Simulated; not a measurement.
C2H5GeN (`[CH3][GeH2][C]#N`). The species carries charge 0 and has multiplicity 1.

```xyz
9

C     0.697    1.111    0.051
Ge   -0.493   -0.352    0.510
C    -0.517   -1.574   -0.986
N    -0.513   -2.286   -1.891
H     1.700    0.730   -0.140
H     0.740    1.825    0.875
H     0.335    1.621   -0.841
H    -1.945    0.095    0.710
H    -0.004   -1.169    1.711
```

What are the harmonic wavenumbers in cm⁻¹ at PBE0-D4/def2-TZVP (finite differences of forces, unscaled)? (Estimate.)

The calculation gave: 124, 128, 252, 333, 456, 479, 620, 667, 720, 850, 870, 878, 1273, 1453, 1456, 2182, 2184, 2330, 3072, 3165, 3171.

Is this a minimum?

Yes, all 21 modes are real.

Give the ideal-gas thermochemistry at 298.15 K and 1 bar (rigid rotor, harmonic oscillator; point group Cs, symmetry number 1).

Zero-point energy 159.5 kJ/mol; H(298) − E = 178.1 kJ/mol; entropy 326.7 J/(mol·K), of which translation 168.1, rotation 108.2, vibration 50.5; G(298) − E = 80.7 kJ/mol.

And at 400, 500, 600, 800 and 1000 K?


| T (K) | H − E (kJ/mol) | S (J/mol/K) | G − E (kJ/mol) |
| --- | --- | --- | --- |
| 400 | 188.6 | 356.8 | 45.9 |
| 500 | 200.3 | 382.8 | 8.9 |
| 600 | 213.1 | 406.1 | -30.6 |
| 800 | 241.5 | 446.9 | -116.0 |
| 1000 | 272.8 | 481.7 | -209.0 |

Wall-clock times of runs on this molecule (9 atoms): PBE0-D4/def2-TZVP relaxation, 23 s; PBE0-D4/def2-TZVP vibrational analysis, 4.5 min. They ran on 2 threads (processor not recorded). The program was a development build.
